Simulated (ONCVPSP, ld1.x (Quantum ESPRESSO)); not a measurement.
Hardness and transferability of assorted potentials

Generated with ld1.x 7.5 (TM, RRKJ, ultrasoft, PAW), atompaw 4.2 or ONCVPSP 4.0.1. The cutoff is in Ry: for ld1.x and atompaw files where the sum of valence levels is converged to 10 mRy in a Bessel basis, for ONCV files where the hardest occupied wave has 1 mHa per electron of residual kinetic energy. The error is the largest all-electron minus pseudo excitation energy over each file’s own test configurations (ionisations up to +4, promotions, holes and added fractions of an electron), all of which were solved. The labels leave out finer settings (local radius, basis sizes, second energies), which also bear on the numbers. Spin-polarised tests are not counted. The rows are a selection from randomly drawn settings: files with unsolved tests, undetermined cutoffs or missed reference levels are left out.

| element | potential | cutoff (Ry) | largest error (meV) | bound ghosts |
| --- | --- | --- | --- | --- |
| C | ONCV, PBE, scalar-relativistic, rc 1.20/1.20/1.45 (spd), local p, core correction yes, reference 2s2 2p2, qcut 4.5/6/6.4, projectors 1/0/2 | 119 | +236 | none |
| Ar | ONCV, PBEsol, scalar-relativistic, rc 0.80/0.80/0.75 (spd), local d, core correction no, reference 2s2 2p6 3s2 3p5.5, qcut 13.2/18.5/13.3, projectors 3/2/0 | 276 | -1.7 | none |
| Br | ONCV, PBE, scalar-relativistic, rc 0.85/1.15/0.60 (spd), local smoothed, core correction no, reference 3s2 3p6 3d10 4s2 4p5, qcut 15.6/13.6/23.2, projectors 2/2/2 | 455 | -9.7 | none |
| Tc | ONCV, PBEsol, scalar-relativistic, rc 1.60/1.75/1.60 (spd), local d, core correction yes, reference 4s2 4p6 4d5 5s2, qcut 6.6/7/9.2, projectors 2/1/0 | 48 | -8.6 | none |
| Ce | ONCV, PBEsol, scalar-relativistic, rc 2.45/2.10/2.95/1.35 (spdf), local smoothed, core correction yes, reference 4f1 5s2 5p6 5d1 6s2, qcut 6.1/6.7/6/12.1, projectors 3/1/1/2 | 134 | -4.7 | none |
| Er | TM, Wu–Cohen, fully relativistic, rc 2.10/1.70/3.00 (spd), local s, core correction yes, reference 5s2 5p6 5d1 6s0 6p0 | 45 | +2670 | none |
| W | TM, PBE, scalar-relativistic, rc 2.05/3.10/2.25 (spd), local s, core correction yes, reference 5d4 6s2 6p0 | 30 | -196 | none |
| Am | ONCV, PBE, scalar-relativistic, rc 1.60/1.70/3.45 (spd), local smoothed, core correction yes, reference 6s2 6p6 6d1, qcut 5.1/5.8/4, projectors 2/1/2 | 39 | +71 | none |

Problem. Fill in the row for Zr: ONCV, PW91, scalar-relativistic, rc 2.05/2.05/2.80/2.05 (spdf), local f, core correction no, reference 4s2 4p6 4d2 5s2, qcut 4.5/6.2/4.7/5.5, projectors 2/2/3/0.

Solution. cutoff 33 Ry, largest error +34 meV, bound ghosts: none.

Time and hardware: 9 timed runs behind this took 1.3 to 6.2 s of wall time each (median 4 s), on one thread (processor not recorded).
